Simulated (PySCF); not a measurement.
Isomers of C7H8F4O.

All values: PBE0/pcSseg-1 (PySCF) at GFN2-xTB geometries, gas phase, one conformer each.

Question: Rank by the lowest IAO charge on any atom, highest value first.
A. `[CH3:1][CH:2]([CH3:3])/[CH:4]=[C:5](/[C:6](=[O:7])[F:8])[C:9]([F:10])([F:11])[F:12]` with C1–C2–C4–C5 -125°, C4–C5–C6–O7 -178°
B. `[O:1]=[C:2]([F:3])[C:4]1([C:5]([F:6])([F:7])[F:8])[CH2:9][CH2:10][CH2:11][CH2:12]1` with O1–C2–C4–C5 0°, C2–C4–C9–C10 111°, C4–C9–C10–C11 32°, C9–C10–C11–C12 -43°, C10–C11–C12–C4 36°
C. `[CH3:1][C:2]1=[CH:3][CH2:4][C@@:5]([F:6])([C:7]([F:8])([F:9])[F:10])[CH2:11][O:12]1` with C2–C3–C4–C5 -11°, C3–C4–C5–F6 157°, C4–C5–C11–O12 -57°, C5–C11–O12–C2 45°

Answer: B (-0.359 e), A (-0.415 e), C (-0.430 e).

Question: Rank by dipole moment, lowest first.
A. `[CH3:1][C:2]1=[CH:3][CH2:4][C@@:5]([F:6])([C:7]([F:8])([F:9])[F:10])[CH2:11][O:12]1` with C2–C3–C4–C5 -11°, C3–C4–C5–F6 157°, C4–C5–C11–O12 -57°, C5–C11–O12–C2 45°
B. `[CH3:1][C@@H:2]1[C@@H:3]([C:4](=[O:5])[F:6])[CH2:7][C@@H:8]1[C:9]([F:10])([F:11])[F:12]` with C2–C3–C4–O5 91°, C1–C2–C3–C4 106°, C2–C3–C7–C8 12°, C3–C7–C8–C9 106°, C1–C2–C8–C7 133°
C. `[CH3:1][CH:2]([CH3:3])/[CH:4]=[C:5](/[C:6](=[O:7])[F:8])[C:9]([F:10])([F:11])[F:12]` with C1–C2–C4–C5 -125°, C4–C5–C6–O7 -178°
D. `[CH3:1][CH2:2]/[C:3](=[C:4](/[CH3:5])[C:6](=[O:7])[F:8])[C:9]([F:10])([F:11])[F:12]` with C1–C2–C3–C4 -92°, C3–C4–C6–O7 16°
E. `[O:1]=[C:2]([F:3])[C:4]1([C:5]([F:6])([F:7])[F:8])[CH2:9][CH2:10][CH2:11][CH2:12]1` with O1–C2–C4–C5 0°, C2–C4–C9–C10 111°, C4–C9–C10–C11 32°, C9–C10–C11–C12 -43°, C10–C11–C12–C4 36°

Answer: D (0.84 D), B (1.19 D), A (2.64 D), E (3.87 D), C (5.21 D).

All values together:

| SMILES | μ (D) | HOMO (eV) | LUMO (eV) | lowest IAO charge (e) | highest IAO charge (e) | lowest Hirshfeld charge (e) | highest Hirshfeld charge (e) |
| --- | --- | --- | --- | --- | --- | --- | --- |
| CC1=CC[C@@](F)(C(F)(F)F)CO1 | 2.64 | -6.80 | 0.61 | -0.430 (C) | +0.793 (C) | -0.119 (C) | +0.249 (C) |
| C[C@@H]1[C@@H](C(=O)F)C[C@@H]1C(F)(F)F | 1.19 | -9.07 | -0.69 | -0.431 (C) | +0.802 (C) | -0.220 (O) | +0.264 (C) |
| CC(C)/C=C(/C(=O)F)C(F)(F)F | 5.21 | -8.99 | -2.26 | -0.415 (C) | +0.806 (C) | -0.217 (O) | +0.258 (C) |
| O=C(F)C1(C(F)(F)F)CCCC1 | 3.87 | -9.16 | -0.72 | -0.359 (O) | +0.806 (C) | -0.213 (O) | +0.260 (C) |
| CC/C(=C(/C)C(=O)F)C(F)(F)F | 0.84 | -8.39 | -2.41 | -0.432 (C) | +0.796 (C) | -0.197 (O) | +0.269 (C) |

Conformers: `[CH3:1][C:2]1=[CH:3][CH2:4][C@@:5]([F:6])([C:7]([F:8])([F:9])[F:10])[CH2:11][O:12]1` with C2–C3–C4–C5 -11°, C3–C4–C5–F6 157°, C4–C5–C11–O12 -57°, C5–C11–O12–C2 45°; `[CH3:1][C@@H:2]1[C@@H:3]([C:4](=[O:5])[F:6])[CH2:7][C@@H:8]1[C:9]([F:10])([F:11])[F:12]` with C2–C3–C4–O5 91°, C1–C2–C3–C4 106°, C2–C3–C7–C8 12°, C3–C7–C8–C9 106°, C1–C2–C8–C7 133°; `[CH3:1][CH:2]([CH3:3])/[CH:4]=[C:5](/[C:6](=[O:7])[F:8])[C:9]([F:10])([F:11])[F:12]` with C1–C2–C4–C5 -125°, C4–C5–C6–O7 -178°; `[O:1]=[C:2]([F:3])[C:4]1([C:5]([F:6])([F:7])[F:8])[CH2:9][CH2:10][CH2:11][CH2:12]1` with O1–C2–C4–C5 0°, C2–C4–C9–C10 111°, C4–C9–C10–C11 32°, C9–C10–C11–C12 -43°, C10–C11–C12–C4 36°; `[CH3:1][CH2:2]/[C:3](=[C:4](/[CH3:5])[C:6](=[O:7])[F:8])[C:9]([F:10])([F:11])[F:12]` with C1–C2–C3–C4 -92°, C3–C4–C6–O7 16°.

Cost: 5 timed runs behind this (PBE0/pcSseg-1 NMR shielding; inputs of 20 atoms) took 69 s to 2.9 min of wall time each (median 2.2 min), on one thread of Arm Neoverse V1 (where recorded). Some hosts were shared, so the times are rough.
